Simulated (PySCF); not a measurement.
Job file and geometry (Å, from GFN2-xTB) of an NMR shielding run on SMILES O1[SiH](B)OCC1, C2H7BO2Si, PySCF 2.14.0, density-fitted response routines, GIAO PBE0/pcSseg-1 NMR shielding, non-relativistic, gas phase; density fitting, a coarse starting grid and PySCF grid level 2 are the driver's defaults:

```
$ OMP_NUM_THREADS=1 python probes_run.py task.json out

{"job": {"kind": "nmr", "xc": "PBE0", "basis": "pcSseg-1"}, "charge": 0, "multiplicity": 1}
B      2.365981    -0.619766     1.153141
Si     0.840649    -0.591065    -0.060838
O     -0.573791    -0.993797     0.701161
C     -1.612525    -0.144398     0.320748
C     -0.987433     1.173741    -0.182099
O      0.345355     0.925576    -0.512186
H      2.441206     0.021768     2.125309
H      3.273300    -1.305592     0.892490
H      0.888598    -1.357043    -1.325965
H     -2.265888     0.020192     1.180627
H     -2.189837    -0.617704    -0.480650
H     -1.016324     1.940986     0.599304
H     -1.513679     1.547589    -1.064546
```

Question: Write the output of this run.

Answer: 
```
coarse grid: 11400 points
cycle   1  E = -544.5748403097  dE =  8.503e-01  |g| = 8.697e-01  |ddm| = 3.212e+00
cycle   2  E = -544.3649283412  dE =  2.099e-01  |g| = 1.372e+00  |ddm| = 2.081e+00
cycle   3  E = -544.7078696598  dE = -3.429e-01  |g| = 6.981e-02  |ddm| = 1.441e+00
cycle   4  E = -544.7088477575  dE = -9.781e-04  |g| = 2.264e-02  |ddm| = 8.638e-02
cycle   5  E = -544.7089373599  dE = -8.960e-05  |g| = 1.236e-02  |ddm| = 2.851e-02
cycle   6  E = -544.7089635665  dE = -2.621e-05  |g| = 2.155e-03  |ddm| = 1.078e-02
cycle   7  E = -544.7089646182  dE = -1.052e-06  |g| = 3.081e-04  |ddm| = 2.447e-03
final grid: 105576 points
cycle   8  E = -544.7638730793  dE = -2.143e-05  |g| = 1.123e-02  |ddm| = 1.958e-02
cycle   9  E = -544.7638494914  dE =  2.359e-05  |g| = 1.628e-02  |ddm| = 1.769e-02
cycle  10  E = -544.7638960115  dE = -4.652e-05  |g| = 1.021e-03  |ddm| = 1.127e-02
cycle  11  E = -544.7638962527  dE = -2.411e-07  |g| = 1.696e-04  |ddm| = 1.140e-03
cycle  12  E = -544.7638962587  dE = -6.000e-09  |g| = 4.965e-05  |ddm| = 1.803e-04
cycle  13  E = -544.7638962594  dE = -7.008e-10  |g| = 1.024e-05  |ddm| = 6.533e-05
converged SCF energy = -544.7638962594

GIAO shielding tensors (ppm)
atom      isotropic    diamagn.    paramagn.     s11        s22        s33       span
  0 B      -15.287     200.547    -215.834   -125.955    -65.796    145.888    271.843
  1 Si     352.933     880.446    -527.513    340.706    345.075    373.018     32.312
  2 O      305.515     397.398     -91.883    254.690    287.354    374.501    119.811
  3 C      120.735     244.930    -124.194     88.159    109.849    164.197     76.038
  4 C      120.371     244.010    -123.640     88.255    109.296    163.563     75.308
  5 O      308.777     398.231     -89.455    246.110    302.387    377.833    131.723
  6 H       21.325      30.636      -9.311      7.640     27.676     28.659     21.019
  7 H       21.808      29.742      -7.934      9.892     26.454     29.078     19.187
  8 H       26.224      29.658      -3.434     22.457     23.029     33.186     10.729
  9 H       27.324      28.675      -1.351     23.544     25.439     32.989      9.445
 10 H       27.517      29.376      -1.859     22.642     26.012     33.898     11.256
 11 H       27.409      29.373      -1.964     22.399     25.637     34.191     11.792
 12 H       27.362      28.700      -1.338     23.625     25.603     32.859      9.235
```

Size and cost of the density-fitted run: 144 basis functions, 41 s wall time on 1 thread of an Intel Xeon, shared host; peak memory 0.7 GiB.
